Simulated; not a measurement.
`B[SiH2][SiH](C)F` + acetic acid → `BOC(C)=O` + `C[SiH](F)[SiH3]` at 600 K and 1 bar (cleavage of the B–Si bond).

Calculated with an electronic-structure code (gas phase, PBE0-D4/def2-TZVP geometries, no zero-point term in ΔE). CCSD(T)/CBS is the MP2 limit (def2-TZVPP, def2-QZVPP) plus CCSD(T) − MP2 in def2-TZVPP, frozen cores. Each species was taken in one conformer, which may not be the lowest.

```csv
species,CCSD(T)/CBS energy (Eh),H − E (kJ/mol),S (J/(mol·K))
`B[SiH2][SiH](C)F`,-745.64707,304.0,512.8
`CC(=O)O`,-228.87529,204.1,348.2
`BOC(C)=O`,-254.28820,245.2,397.9
`C[SiH](F)[SiH3]`,-720.28056,256.9,448.0
```

H − E and S are ideal-gas, rigid-rotor, harmonic terms from PBE0-D4/def2-TZVP, for one conformer and one mirror image of each species. 1 Eh = 2625.50 kJ/mol, R = 8.31446 J/(mol·K).

**Question.** By hand: ΔE, ΔH, ΔS and ΔG.

**Answer.** ΔE = (-254.28820) + (-720.28056) − (-745.64707) − (-228.87529) = -0.04640 Eh = -121.8 kJ/mol. Δ(H − E) = 245.2 + 256.9 − 304.0 − 204.1 = -6.0, so ΔH = -127.8 kJ/mol. ΔS = 397.9 + 448.0 − 512.8 − 348.2 = -15.1 J/(mol·K). ΔG = -127.8 − 600 × (-15.1)/1000 = -118.7 kJ/mol.

**Question.** By hand: the equilibrium constant, and the temperature at which ΔG would vanish if ΔH and ΔS stayed fixed.

**Answer.** log₁₀ K = −ΔG/(RT ln 10) = 10.3. ΔG = 0 at ΔH/ΔS = 8464 K, far beyond where these terms or the molecules hold.

ΔH outweighs TΔS. A doubt of 5 kJ/mol in ΔE shifts log₁₀ K by 0.4 here. Other conformers and mirror images would add mixing entropy, several J/(mol·K) or more a flexible species. Modes under 60 cm⁻¹, often nearly free rotors, make the harmonic entropy too high. These are equilibria of isolated gas molecules and say nothing of rates. Largest T1 diagnostic: 0.015 (customary marks: 0.02 for closed shells, 0.045 for open ones).

Wall times of runs on species here (8 to 13 atoms): PBE0-D4/def2-TZVPP single point (4 runs), 1.1 to 3.1 s each; MP2/def2-QZVPP single point (4 runs), 8.5 to 23 s each; PBE0-D4/def2-TZVP relaxation (4 runs), 16 s to 1.9 min each; CCSD(T)/def2-TZVPP single point (4 runs), 15 s to 2.8 min each; PBE0-D4/def2-TZVP vibrational analysis (4 runs), 43 s to 2.6 min each. They ran on 2 to 4 threads of various AMD EPYC, Arm Neoverse and Intel Xeon processors (where recorded). Some hosts were shared, and the program was a development build.
